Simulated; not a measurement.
Reaction (redistribution): `CO[SiH](F)N=C=O` + `BOC` → `CO[SiH](F)OC` + `BN=C=O`

Calculated with an electronic-structure code (gas phase, PBE0-D4/def2-TZVP geometries, no zero-point term in ΔE). CCSD(T)/CBS is the MP2 limit (def2-TZVPP, def2-QZVPP) plus CCSD(T) − MP2 in def2-TZVPP, frozen cores. DFT in def2-TZVPP. One conformer a species, not always the lowest.

| level | ΔE (kcal/mol) |
| --- | --- |
| PBE0 | 6.8 |
| r2SCAN0 | 6.4 |
| CAM-B3LYP | 6.8 |
| CCSD/def2-SVP | 9.3 |

(1) What does CCSD(T)/CBS give? (Estimate.)

Largest T1 diagnostic among the species: 0.017.

## Answers

(1) Computed: +7.3 kcal/mol. The listed levels differ from it by -0.5, -0.9, -0.5, 2.0 kcal/mol.

In def2-TZVPP, CCSD(T) changes the Hartree–Fock value by +1.4 kcal/mol (the triples alone add +0.2 kcal/mol) and MP2 changes it by +1.4 kcal/mol. Leaving LDA and LC-ωPBE aside and taking each functional with its dispersion term where it has one, the values, not all of them listed here, spread over 0.9 kcal/mol, from BHLYP-D4 to PBE-QIDH. At CCSD(T), def2-SVP lies +2.2 kcal/mol from the extrapolated value and def2-TZVPP +0.2 kcal/mol.

CCSD(T)/CBS has its own doubt, a few kJ/mol and more with outer-core shells, so smaller differences from it don't rank the levels.

Wall times of runs on species here: PBE0-D4/def2-TZVP vibrational analysis (3 runs), 28 to 68 s each. They ran on 2 to 4 threads of AMD EPYC 7R13 or Arm Neoverse V1, plus one NVIDIA H100 GPU for one of the runs. Shared hosts and GPUs; development build.
